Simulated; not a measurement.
Isolated molecules relaxed with PBE0-D4/def2-TZVP; ΔE leaves out vibrations. CCSD(T)/CBS adds triple-zeta CCSD(T) − MP2 to the extrapolated MP2 energy (def2 sets, frozen cores). DFT in def2-TZVPP. B3LYP here is the variant with VWN-RPA as its local correlation; programs differ in this. Each species was taken in one conformer, which may not be the lowest.

Reaction (cleavage of the Si–Si bond): `[SiH3][SiH2]N[SiH2]Cl` + `CC(F)S` → `CC(F)S[SiH3]` + `[SiH3]N[SiH2]Cl`

`[SiH3][SiH2]N[SiH2]Cl`:

Cartesian coordinates in Å:
```
Si 1.088 1.654 0.366
Si -0.016 -0.138 1.395
N -0.944 -1.044 0.234
Si -0.837 -0.976 -1.467
Cl 0.717 -2.093 -2.239
H 0.127 2.638 -0.198
H 1.900 2.326 1.416
H 1.995 1.184 -0.715
H -0.920 0.376 2.462
H 0.996 -1.000 2.070
H -1.458 -1.832 0.607
H -0.572 0.424 -1.866
H -2.076 -1.519 -2.066
```

`CC(F)S`:

Cartesian coordinates in Å:
```
C -0.615 -0.700 -0.069
C 0.642 0.108 -0.254
F 0.595 0.721 -1.494
S 0.945 1.314 1.048
H -0.580 -1.247 0.874
H -1.489 -0.045 -0.064
H -0.720 -1.411 -0.891
H 1.531 -0.529 -0.247
H -0.310 1.790 1.098
```

`CC(F)S[SiH3]`:

```xyz
12

C    -0.379    0.990   -1.240
C    -0.848   -0.369   -0.799
F    -1.793   -0.221    0.197
S     0.484   -1.488   -0.253
Si    1.043   -0.624    1.621
H     0.118    1.516   -0.423
H    -1.236    1.582   -1.569
H     0.323    0.891   -2.068
H    -1.328   -0.909   -1.620
H    -0.039   -0.729    2.629
H     1.446    0.799    1.487
H     2.210   -1.438    2.038
```

`[SiH3]N[SiH2]Cl`:

Cartesian coordinates in Å:
```
Si -0.283 -0.724 1.370
N 0.460 0.399 0.278
Si 0.034 0.704 -1.348
Cl 0.890 -0.624 -2.678
H -1.560 -1.145 0.743
H 0.568 -1.920 1.614
H -0.546 -0.077 2.682
H 1.345 0.788 0.574
H -1.429 0.554 -1.494
H 0.520 2.045 -1.742
```

```
             level  ΔE (kJ/mol)  difference from CCSD(T)/CBS
            PBE-D4        -40.1                         12.7
         r2SCAN-D4        -49.5                          3.3
          B3LYP-D4        -49.9                          2.9
           ωB97X-V        -49.8                          3.0
           ωB97M-V        -54.4                         -1.6
            B2PLYP        -55.2                         -2.4
               PBE        -41.5                         11.3
            r2SCAN        -50.0                          2.8
              PBE0        -45.0                          7.8
     HF/def2-TZVPP        -63.5                        -10.7
SCS-MP2/def2-TZVPP        -60.0                         -7.2
   CCSD/def2-TZVPP        -51.3                          1.5
     HF/def2-QZVPP        -63.8                        -11.0
SCS-MP2/def2-QZVPP        -61.3                         -8.5
      HF/CBS(def2)        -63.9                        -11.1
    CCSD/CBS(def2)        -53.4                         -0.6
       CCSD(T)/CBS        -52.8                            0
```

Largest T1 diagnostic among the species: 0.011.

In def2-TZVPP, CCSD(T) changes the Hartree–Fock value by +12.7 kJ/mol (the triples alone add +0.5 kJ/mol) and MP2 changes it by +3.5 kJ/mol. From PBE to PBE0 (25 % exact exchange), in def2-TZVPP and without D4, ΔE moves by −3.5 kJ/mol.

CCSD(T)/CBS has its own doubt, a few kJ/mol and more with outer-core shells, so smaller differences from it don't rank the levels.

Wall times of runs on species here (9 to 13 atoms): PBE-D4/def2-TZVPP single point (4 runs), 2.5 to 7 s each; r2SCAN-D4/def2-TZVPP single point (4 runs), 3.9 to 10 s each; wB97X-V/def2-TZVPP single point (4 runs), 7 to 14 s each; wB97M-V/def2-TZVPP single point (4 runs), 9.5 to 21 s each; PBE0-D4/def2-TZVP relaxation (4 runs), 36 to 84 s each; PBE0-D4/def2-TZVP vibrational analysis (3 runs), 1.9 to 6.3 min each. They ran on 2 to 4 threads of Arm Neoverse V1 or Intel Xeon at 2.5 GHz (where recorded). Some hosts were shared, and the program was a development build.
